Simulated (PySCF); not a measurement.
Ligand exchange on a metal centre used in film growth or etching (Mo NH2-CH3). All species are isolated molecules in the gas phase. One relaxed conformer stands for each flexible species; it need not be the lowest.

Level of theory: B3LYP-D3(BJ)/def2-TZVP // BP86-D3(BJ)/def2-SVP (PySCF). B3LYP has the VWN-RPA correlation part, as in Gaussian. 

```
species                                        HOMO–LUMO gap (eV)  mean distance from the central atom to its bonded neighbours (Å)
---------------------------------------------  ------------------  ----------------------------------------------------------------
0 of 6 NH2 replaced by CH3 ([Mo(NH2)6])                       ___                                                             2.002
1 of 6 NH2 replaced by CH3                                    ___                                                             2.034
2 of 6 NH2 replaced by CH3 ([Mo(NH2)4(CH3)2])                 ___                                                             2.060
3 of 6 NH2 replaced by CH3 ([Mo(NH2)3(CH3)3])                3.91                                                             2.089
4 of 6 NH2 replaced by CH3 ([Mo(NH2)2(CH3)4])                3.78                                                             2.113
6 of 6 NH2 replaced by CH3                                   4.44                                                             2.159
```

Problem. Complete the blanks.

Solution. 
- 0 of 6 NH2 replaced by CH3 ([Mo(NH2)6]), HOMO–LUMO gap (eV): 3.89
- 1 of 6 NH2 replaced by CH3, HOMO–LUMO gap (eV): 3.98
- 2 of 6 NH2 replaced by CH3 ([Mo(NH2)4(CH3)2]), HOMO–LUMO gap (eV): 3.89
